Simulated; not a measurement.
Values are calculated unless marked as measured or tabulated.
Orbital eigenvalues (eV) of neutral nobelium, [Rn] 5f14 7s2, at several levels of relativity; Dirac values are averaged over j with weights 2j + 1. Spin-unpolarised spherical Kohn-Sham, PBE, point nucleus unless stated (finite: rms radius 5.8989 fm), a radial shooting solver on a logarithmic mesh with Libxc functionals. A level marked "c x" has the speed of light scaled by that factor.

| shell | non-rel. | Dirac | Dirac, finite nucleus | Dirac, c x 3 | change of magnitude, last against first (%) |
|---|---|---|---|---|---|
| 4p | -1361.1 | -1558.4 | -1558.4 | -1378.1 | +1.25 |
| 4d | -1073.0 | -1064.2 | -1064.5 | -1072.7 | -0.02 |
| 4f | -669.28 | -615.05 | -615.27 | -663.85 | -0.81 |
| 5s | -326.91 | -471.03 | -469.14 | -337.96 | +3.38 |
| 5p | -263.49 | -312.93 | -312.94 | -267.60 | +1.56 |
| 5d | -150.43 | -145.73 | -145.82 | -150.03 | -0.27 |
| 6s | -40.424 | -63.584 | -63.233 | -41.936 | +3.74 |
| 6p | -23.558 | -27.600 | -27.624 | -23.768 | +0.89 |
| 5f | -15.783 | -5.5840 | -5.6332 | -14.663 | -7.09 |
| 7s | -3.3823 | -4.1498 | -4.1365 | -3.4272 | +1.33 |
| 6d (empty) | -2.0785 | - | - | -1.8717 | -9.95 |
| 7p (empty) | -1.3405 | - | - | -1.3007 | -2.97 |

Timing: 4 timed runs behind this took 0.13 to 0.23 s of wall time each, on one thread (processor not recorded).
